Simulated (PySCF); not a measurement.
Compound: 4-methoxyphenylboronic acid, C7H9BO3.
Numbering: `[CH3:1][O:2][c:3]1[cH:4][cH:5][c:6]([B:7]([OH:8])[OH:9])[cH:10][cH:11]1` (hydrogens: H12, H13, H14 on C1; H15 on C4; H16 on C5; H17 on O8; H18 on O9; H19 on C10; H20 on C11)

Method: PBE0-D3(BJ)/def2-SVP geometry optimisation, gas phase (PySCF); density fitting, grid level 1; the optimiser is geomeTRIC in internal coordinates, started from a GFN2-xTB structure with every atom displaced at random (about 0.01 Å).

The end geometry, which sets the zero of energy:
```
atom  x, y, z in Å
C1      3.5283   -0.3735   -0.8501
O2      2.5046   -1.2241   -0.4164
C3      1.2709   -0.7157   -0.2390
C4      0.2792   -1.6166    0.1776
C5     -1.0186   -1.1767    0.3784
C6     -1.3855    0.1673    0.1756
B7     -2.8651    0.6241    0.4009
O8     -3.3229    1.8840    0.1287
O9     -3.7560   -0.2808    0.8899
C10    -0.3754    1.0456   -0.2316
C11     0.9384    0.6290   -0.4417
H12     3.3010    0.0737   -1.8342
H13     3.7214    0.4393   -0.1276
H14     4.4315   -0.9895   -0.9411
H15     0.5624   -2.6596    0.3327
H16    -1.7832   -1.8871    0.7021
H17    -2.6528    2.4571   -0.2523
H18    -4.6345    0.1043    0.9772
H19    -0.5971    2.1069   -0.3928
H20     1.6898    1.3527   -0.7584
```

Question: These geometries come from the run, each turned onto the end geometry. Order them by energy, lowest first.
A.
```
atom  x, y, z in Å
C1      3.5102   -0.3785   -0.8895
O2      2.4956   -1.2246   -0.4432
C3      1.2807   -0.7059   -0.2092
C4      0.2721   -1.6223    0.1619
C5     -1.0137   -1.1745    0.3914
C6     -1.3815    0.1708    0.1971
B7     -2.8658    0.6229    0.3899
O8     -3.3417    1.8570    0.0454
O9     -3.7509   -0.2752    0.9112
C10    -0.3678    1.0558   -0.1807
C11     0.9498    0.6445   -0.3723
H12     3.3371   -0.0118   -1.9129
H13     3.6734    0.4807   -0.2254
H14     4.4482   -0.9848   -0.8734
H15     0.5616   -2.6655    0.2942
H16    -1.7885   -1.8908    0.6974
H17    -2.6681    2.4574   -0.2861
H18    -4.6289    0.1107    0.9827
H19    -0.5912    2.1172   -0.3438
H20     1.7058    1.3775   -0.6570
```
B.
```
atom  x, y, z in Å
C1      3.5788   -0.4000   -0.8207
O2      2.5086   -1.2334   -0.4305
C3      1.2456   -0.7098   -0.2759
C4      0.3153   -1.5998    0.1537
C5     -1.0127   -1.1773    0.3528
C6     -1.3858    0.1650    0.1461
B7     -2.8589    0.6200    0.4047
O8     -3.3052    1.8974    0.1876
O9     -3.7570   -0.2804    0.8844
C10    -0.3883    1.0282   -0.2787
C11     0.9101    0.6151   -0.4879
H12     3.3844    0.0572   -1.8076
H13     3.6837    0.4449   -0.1065
H14     4.4358   -0.9931   -0.8507
H15     0.5610   -2.6385    0.3302
H16    -1.7620   -1.8513    0.7056
H17    -2.6744    2.5296   -0.1334
H18    -4.6431    0.0804    1.0062
H19    -0.6247    2.0632   -0.4727
H20     1.6254    1.3431   -0.8291
```
C.
```
atom  x, y, z in Å
C1      3.5421   -0.3798   -0.8398
O2      2.4940   -1.2241   -0.4593
C3      1.2645   -0.7082   -0.2707
C4      0.2698   -1.6109    0.1454
C5     -1.0266   -1.1818    0.3707
C6     -1.3909    0.1658    0.1838
B7     -2.8695    0.6215    0.4143
O8     -3.3304    1.8667    0.0903
O9     -3.7540   -0.2665    0.9484
C10    -0.3821    1.0452   -0.2228
C11     0.9323    0.6388   -0.4537
H12     3.3732    0.0483   -1.8437
H13     3.6965    0.4436   -0.1203
H14     4.4589   -0.9906   -0.8621
H15     0.5622   -2.6528    0.2905
H16    -1.7882   -1.8959    0.6953
H17    -2.6564    2.4408   -0.2818
H18    -4.6299    0.1248    1.0354
H19    -0.6082    2.1068   -0.3759
H20     1.6792    1.3689   -0.7664
```

Answer: C (0.007 eV), A (0.037 eV), B (0.223 eV).

In the order of the answer:

| step | E above end (eV) | largest force (eV/Å) | rms force component (eV/Å) | rms distance from end (Å) | rms bond change (Å) | bond most changed (Å) |
| --- | --- | --- | --- | --- | --- | --- |
| 2 | 0.007 | 0.17 | 0.050 | 0.040 | 0.001 | C1–H14 +0.005 |
| 1 | 0.037 | 1.07 | 0.214 | 0.060 | 0.006 | C1–H14 +0.020 |
| 0 | 0.223 | 3.14 | 0.795 | 0.063 | 0.021 | C1–H14 -0.054 |

What follows is the cost of the whole optimisation. On Arm Neoverse V2, one thread, no GPU, shared host, this took 2.9 min of wall time and 0.87 GiB of memory at its peak.
